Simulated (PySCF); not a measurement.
# Po⁺ (polonium, charge +1) across methods

[Xe] 4f14 5d10 6s1 6p3 6d1, high-spin 6D determinant (an excited configuration). All numbers are calculated (PySCF 2.14, a scalar-relativistic core potential, in aug-cc-pwCVTZ-PP with ECP60MDF (8s7p6d4f1g, 96 functions)).

```tsv
method	E (hartree)	mean ε 6s α (eV)	mean ε 6p α (eV)	mean ε 6d α (eV)	Σ⟨r²⟩ (bohr²)	⟨S²⟩
PW91	-236.8488	-29.416	-16.804	-5.650	67.55	8.752
PBE0	-236.7581	-31.526	-18.080	-6.178	67.42	8.752
UHF	-235.79989	-37.108	-21.452	-7.581	67.97	8.756
BHandHLYP	-236.6431	-33.319	-19.053	-6.469	67.81	8.752
PBE	-236.7620	-29.355	-16.754	-5.624	67.63	8.752
M06-L	-236.8565	-29.213	-16.487	-5.584	68.01	8.752
TPSS	-236.6702	-29.421	-16.797	-5.572	67.63	8.752
LDA	-236.4070	-29.605	-16.883	-5.612	67.83	8.751
```

(1) Estimate the same row for r2SCAN.

Energies and moments cover only the electrons outside the core potential. Spin-orbit coupling is strong in this species (close to jj coupling), so the high-spin LS determinant is a model state, not a physical level. The outer electron is Rydberg-like, and this basis confines it to a smaller radius and binds it less than a complete one would.

## Answers

(1) E (hartree) = -236.8634; mean ε 6s α (eV) = -30.314; mean ε 6p α (eV) = -17.323; mean ε 6d α (eV) = -5.585; Σ⟨r²⟩ (bohr²) = 67.65; ⟨S²⟩ = 8.754.
